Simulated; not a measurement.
Program: an electronic-structure code. Geometries: PBE0-D4/def2-TZVP. ΔE: electronic, gas phase. CCSD(T)/CBS is the MP2 limit (def2-TZVPP, def2-QZVPP) plus CCSD(T) − MP2 in def2-TZVPP, frozen cores. DFT in def2-TZVPP. B3LYP here is the variant with VWN-RPA as its local correlation; programs differ in this. One conformer a species, not always the lowest.

Reaction (redistribution): `N[SiH](F)CCl` + `N[Si](N)(F)CF` → `FC[SiH](F)CCl` + `N[Si](N)(N)F`

(1) Is it downhill or uphill in electronic energy at CCSD(T)/CBS, and by how much? (An estimate is asked.)

(2) What do these levels give: PBE-D4, r2SCAN-D4, B3LYP-D4, ωB97M-V, B2PLYP, PBE, r2SCAN, HF/def2-QZVPP, SCS-MP2/def2-QZVPP, HF/CBS(def2), MP2/CBS(def2), CCSD/CBS(def2)? (Best estimate.)

Largest T1 diagnostic among the species: 0.011.

## Answers

(1) The calculation gave: Uphill: ΔE = +7.9 kJ/mol.

(2) Computed: PBE-D4 7.5, r2SCAN-D4 7.9, B3LYP-D4 8.0, ωB97M-V 7.4, B2PLYP 8.5, PBE 8.0, r2SCAN 8.0, HF/def2-QZVPP 8.5, SCS-MP2/def2-QZVPP 8.4, HF/CBS(def2) 8.4, MP2/CBS(def2) 7.8, CCSD/CBS(def2) 7.9 kJ/mol.

Wall-clock times of runs on species here (10 to 12 atoms): PBE-D4/def2-TZVPP single point (4 runs), 2.2 to 11 s each; CCSD(T)/def2-TZVPP single point (4 runs), 2.6 to 8.4 min each. They ran on 4 threads of various Arm Neoverse and Intel Xeon processors. The hosts were shared, and the program was a development build.
